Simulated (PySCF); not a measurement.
Ga2(mu-Cl)2(H)4 (Cl₂Ga₂H₄), SMILES [GaH2][Cl].[GaH2][Cl] (of the two monomers; the molecule is their bridged dimer), neutral, multiplicity 1.

Geometry optimised at B3LYP-D3(BJ)/def2-SVP. The isomer is the one that the SMILES or the coordinates give; other isomers of the formula were not compared.

The numbers are results of PBE/def2-TZVP (PySCF), not measurements.

Symmetry labels are those of the subgroup C2v that the program uses (full group C2v).

Question: List the valence orbital energies around the gap with their symmetry. (Estimate from the structure and the level; the computed values follow.)

Answer: 
```tsv
orbital	symmetry	energy (eV)
HOMO−7	A2	-9.44
HOMO−6	A1	-9.07
HOMO−5	A1	-9.05
HOMO−4	B1	-8.39
HOMO−3	B2	-8.13
HOMO−2	B1	-8.09
HOMO−1	B2	-7.92
HOMO	A1	-7.18
LUMO	B1	-1.81
LUMO+1	B2	-1.36
LUMO+2	A1	-0.85
LUMO+3	A2	-0.38
```
